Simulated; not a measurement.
Reaction (formal exchange of groups at a C–C bond): `C=CCC(C)C` + `[SH][AlH][SH]` → `[CH3][Al]([SH])[SH]` + `C=CCCC`

Calculated with an electronic-structure code (gas phase, PBE0-D4/def2-TZVP geometries, no zero-point term in ΔE). CCSD(T)/CBS adds triple-zeta CCSD(T) − MP2 to the extrapolated MP2 energy (def2 sets, frozen cores). This one scheme is used for every species. Functionals use def2-TZVPP. Each species was taken in one conformer, which may not be the lowest.

| level | ΔE (eV) |
| --- | --- |
| r2SCAN | -0.52 |
| HF/CBS(def2) | -0.49 |

Q: What does CCSD(T)/CBS give? (Best estimate.)

A: Computed: -0.45 eV. The listed levels differ from it by -0.07, -0.04 eV.

Largest T1 diagnostic among the species: 0.011.

The D4 term adds +0.07 eV with B3LYP and +0.04 eV with PBE0; it sums over pairs of atoms, weighted by their polarisabilities, and B3LYP, whose exchange is more repulsive, gets the larger term. In def2-TZVPP, CCSD(T) changes the Hartree–Fock value by +0.05 eV (the triples alone add +0.01 eV) and MP2 changes it by +0.05 eV.

B3LYP here is the variant with VWN-RPA as its local correlation; programs differ in this.

CCSD(T)/CBS has its own doubt, a few kJ/mol and more with outer-core shells, so smaller differences from it don't rank the levels.

Wall times of runs on species here (6 to 18 atoms): PBE0-D4/def2-TZVPP single point (4 runs), 3.7 to 15 s each on 2 threads, plus one NVIDIA H100 GPU for one of the runs; PBE0-D4/def2-TZVP vibrational analysis, 81 s on 2 threads. The processor was AMD EPYC 7R13 (where recorded). Some hosts and some GPUs were shared, and the program was a development build.
